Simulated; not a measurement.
Mo2+, 40 electrons, occupied as [Kr] 4d4 (the NIST ground configuration). Method: scalar-relativistic Kohn-Sham, PBEsol, spin-unpolarised, spherical densities, finite nucleus; Fermi nuclear charge, rms radius 4.4091 fm; computed with a radial shooting solver on a logarithmic mesh with Libxc functionals.

Normalised radial functions P(r) = r R(r), r in bohr:

r             2p       4p
0.001198  0.0040   0.0007
0.001598  0.0067   0.0011
0.002149  0.0114   0.0019
0.002866  0.0192   0.0032
0.003823  0.0323   0.0054
0.00514   0.0549   0.0091
0.006855  0.0916   0.0152
0.009143  0.1516   0.0252
0.01229   0.2512   0.0417
0.0164    0.4031   0.0667
0.02187   0.6306   0.1039
0.02917   0.9530   0.1555
0.03921   1.3880   0.2226
0.0523    1.8801   0.2915
0.06976   2.3485   0.3401
0.09379   2.6428   0.3258
0.1251    2.5761   0.2031
0.1668    2.0980  -0.0417
0.2243    1.3337  -0.3492
0.2992    0.6338  -0.5329
0.399     0.2048  -0.4177
0.5365    0.0382   0.0482
0.7155    0.0039   0.6264
0.9543    0.0002   0.9919
1.283     0.0000   0.9476
1.711     0.0000   0.6186
2.283     0.0000   0.2779
3.069     0.0000   0.0778
4.093     0.0000   0.0130
5.459     0.0000   0.0011
7.34      0.0000   0.0000
9.789     0.0000   0.0000

2p: eigenvalue -2520.5 eV, 0 radial nodes, <r> = 0.134 bohr, 90 % of the charge inside 0.218 bohr. 4p: eigenvalue -56.703 eV, 2 radial nodes at r = 0.160, 0.523 bohr, <r> = 1.23 bohr, 90 % of the charge inside 1.82 bohr.

The run behind this needed 0.11 s of wall time on one thread (processor not recorded).
